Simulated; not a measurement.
Species: 3,3,3-trifluoroprop-1-ene, C3H3F3 (charge 0, singlet). SMILES: C=CC(F)(F)F

Atoms: C1, C2, C3, F4, F5, F6, H7, H8, H9. Bonds: C1-C2, C1-H7, C1-H8, C2-C3, C2-H9, C3-F4, C3-F5, C3-F6.

Optimised bond lengths (Å) and angles (degrees) at several levels: B3LYP-D3(BJ)/def2-TZVP with the program; PBE0/def2-TZVP with the program; wB97X-V/def2-TZVP with the program.

| coordinate | B3LYP-D3(BJ)/def2-TZVP | PBE0/def2-TZVP | wB97X-V/def2-TZVP |
|---|---|---|---|
| C1-C2 | 1.322 | 1.321 | 1.322 |
| C1-H7 | 1.081 | 1.083 | 1.084 |
| C1-H8 | 1.082 | 1.083 | 1.085 |
| C2-C3 | 1.494 | 1.492 | 1.498 |
| C2-H9 | 1.083 | 1.084 | 1.086 |
| C3-F4 | 1.345 | 1.335 | 1.342 |
| C3-F5 | 1.352 | 1.342 | 1.348 |
| C2-C1-H7 | 120.9 | 120.9 | 120.8 |
| C2-C1-H8 | 121.6 | 121.5 | 121.5 |
